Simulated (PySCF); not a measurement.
# Two-component Hartree-Fock for No (nobelium, neutral)

Start: [Rn] 5f14 7s2. Calculated with PySCF 2.14 in dyall-v2z with one added diffuse shell each of s, p, d, f, g type (27s24p18d13f3g, 307 functions): generalised Hartree-Fock with the X2C-1e Hamiltonian and a Gaussian nucleus; spin-orbit coupling (SO) screened by Boettger's factors.

```csv
spinor shell,electrons,"ε, screened SO (eV)",weight of nominal j (screened SO),"rms radius, screened SO (bohr)"
1s1/2,2,-150102.7,1.000,0.0129
2s1/2,2,-29414.2,1.000,0.0525
2p1/2,2,-28451.0,1.000,0.0435
2p3/2,4,-21975.4,1.000,0.0545
3s1/2,2,-7754.8,1.000,0.135
3p1/2,2,-7312.9,1.000,0.127
3p3/2,4,-5766.1,1.000,0.149
3d3/2,4,-5092.8,1.000,0.128
3d5/2,6,-4798.0,1.000,0.134
4s1/2,2,-2136.4,1.000,0.287
4p1/2,2,-1929.1,1.000,0.285
4p3/2,4,-1500.3,1.000,0.325
4d3/2,4,-1177.2,1.000,0.320
4d5/2,6,-1100.1,1.000,0.332
4f5/2,6,-672.18,1.000,0.314
4f7/2,8,-650.81,1.000,0.319
5s1/2,2,-510.99,1.000,0.582
5p1/2,2,-422.51,1.000,0.601
5p3/2,4,-310.73,1.000,0.685
5d3/2,4,-180.14,1.000,0.752
5d5/2,6,-162.73,1.000,0.782
6s1/2,2,-75.926,1.000,1.30
6p1/2,2,-46.947,1.000,1.44
6p3/2,4,-28.495,1.000,1.77
5f5/2,6,-15.558,1.000,1.12
5f7/2,8,-12.774,1.000,1.18
7s1/2,2,-5.693,1.000,4.32
```

```
   quantity   screened SO
E (hartree)  -36714.72465
        M_J             0
       ⟨J²⟩         0.000
       ⟨L²⟩         0.744
       ⟨S²⟩         0.744
```

Breit and QED terms are absent; they matter most for the inner s and p1/2 levels.

Densities and radii are taken from the X2C orbitals without a picture-change correction, which distorts them close to the nucleus.

Timing: the PySCF run behind this took 58 s on 8 threads of Intel Xeon Platinum 8488C. The host was shared with other jobs, which can slow a run. Work shared with other runs, such as the integrals, isn't counted.
